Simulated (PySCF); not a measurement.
**[Ce(Cp)]2+ at several levels of theory**

Computed with PySCF 2.14.0 (density fitting, no spin-orbit coupling) at the geometry relaxed with PBE0:

```xyz
11
[Ce(Cp)]2+ (singlet in the valence; each metal's 4f electrons, 1 of them, lie in its core potential, out of spins and levels)
Ce    0.0000    0.0000   -0.7276
C     1.2097    0.0000    1.6152
C     0.3738    1.1505    1.6152
C    -0.9786    0.7110    1.6152
C    -0.9786   -0.7110    1.6152
C     0.3738   -1.1505    1.6152
H     2.3033    0.0000    1.6725
H     0.7118    2.1905    1.6725
H    -1.8634    1.3538    1.6725
H    -1.8634   -1.3538    1.6725
H     0.7117   -2.1905    1.6725
```

| level | basis | state | HOMO (eV) | gap (eV) | charge on Ce1 (e) | population of f-type functions on Ce1 (polarisation alone where 4f lies in the core) | dipole about the centre of mass (D) | largest force component (eV/Å) |
| --- | --- | --- | --- | --- | --- | --- | --- | --- |
| PBE0 | Ce lcecp-1-SVP with ECP47, C def2-SVP, H def2-SVP | singlet | -16.81 | 4.69 | 1.58 | 0.03 | 3.65 | 0.01 |
| BP86 | the same | singlet | -15.96 | 2.91 | 1.49 | 0.03 | 3.24 | 0.38 |
| PBE0 | Ce lcecp-1-TZVP with ECP47, C def2-TZVP, H def2-TZVP | singlet | -16.64 | 4.67 | 1.76 | 0.04 | 3.51 | 0.35 |

In the lcecp rows the 4f levels are missing from HOMO and gap, and the state counts the valence alone.

Charges are Mulliken's, which hang on the basis. The relaxation used the grid (50, 194), these runs (75, 302) or, all-electron (x2c bases, spin-free X2C Hamiltonian), (99, 590).

Task: What does B3LYP with Ce lcecp-1-SVP with ECP47, C def2-SVP, H def2-SVP give here?

Result: state singlet, HOMO (eV) -16.53, gap (eV) 4.16, charge on Ce1 (e) 1.52, population of f-type functions on Ce1 (polarisation alone where 4f lies in the core) 0.03, dipole about the centre of mass (D) 3.56, largest force component (eV/Å) 0.58. Time: 10 s on 2 threads of Arm Neoverse V1 (shared host), from an already converged density.

In the first row's basis the gap widens with exact exchange: 2.9 eV for BP86 (none); 4.2 to 4.7 eV for B3LYP, PBE0 (a fixed share).

An lcecp potential fixes the number of 4f electrons, so in runs with it no electron can move into or out of that shell.
